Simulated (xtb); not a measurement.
C₃H₁₂AlN, charge +1, doublet, geometry from GFN2-xTB (such geometries of metal compounds can be far from the true shape) (a state made from the parent by changing its charge; the spin is typed, not shown lowest). Base run: GFN2-xTB run with xtb.

Geometry (Å):
```xyz
17

Al     0.7125     1.0902     0.9164
H      2.2597     0.8257     0.6926
H      0.1842     2.4742     0.3310
H      0.2013     0.7533     2.3790
C      0.2607     0.0059    -1.5766
N     -0.1641    -0.3063    -0.2135
C     -1.5960    -0.0594    -0.0555
C      0.1927    -1.6719     0.1635
H     -0.3018    -0.5690    -2.3166
H      1.3246    -0.2110    -1.6933
H      0.1007     1.0730    -1.7727
H     -1.9095    -0.3247     0.9563
H     -2.1866    -0.6353    -0.7724
H     -1.8016     1.0062    -0.2142
H     -0.3045    -2.4062    -0.4750
H      1.2727    -1.8070     0.0777
H     -0.0972    -1.8552     1.2000
```
Charge +1, spin multiplicity 2.
All else is at xtb's defaults.
Base energy -16.08199 Eh.

Each row names what was changed in the base input (with any setting that the change needs).

```tsv
change	ΔE vs base (kJ/mol)	G_solv (kcal/mol)	SCF cycles
base	0.00	-	17
etemp = 10000	-178.8	-	12
gbsa = methanol	-210.4	-51.19	21
alpb = ch2cl2	-197.5	-47.39	17
gbsa = thf	-207.0	-55.79	17
```

ALPB and GBSA are two models with their own fitted parameters for each solvent, which aren't always the measured dielectric constant.
